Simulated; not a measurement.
The gradient vanishes at this geometry of Hf3O.

```xyz
4

Hf     1.4253    -0.2717     0.0000
Hf     0.0000     2.0888     0.0000
Hf    -1.4253    -0.2717     0.0000
O      0.0000    -1.5455     0.0000
```
Charge 0, spin multiplicity 1.

### Question
Is this stationary point a minimum or a saddle point for PBE0-D3(BJ)/def2-TZVP with def2 ECPs, restricted? Give the evidence from the Hessian.

### Answer
First-order saddle, 50i cm⁻¹. Vibrational wavenumbers (cm⁻¹): 50i, 122, 161, 182, 585, 664. The lowest imaginary mode moves mainly O4. Stepping along it and relaxing lowers the energy by 0.90 kcal/mol: the network is kept, and the end is three-dimensional, 5 bonds (1 Hf with 2 neighbours, 2 Hf with 3 neighbours, 1 O with 2 neighbours) (that point against this one: unbridged/O-bridged Hf–Hf 2.78/2.73 against 2.76/2.85 Å; Hf–Hf–Hf–O torsions 26/141° against 0/180°), and the point group is then Cs (minimum). The finite-difference Hessian keeps the D3 coordination weights fixed. Spin–orbit coupling is left out, which matters for heavy atoms. The multiplicity was held at 1; other spin states were not compared, and one may lie lower.
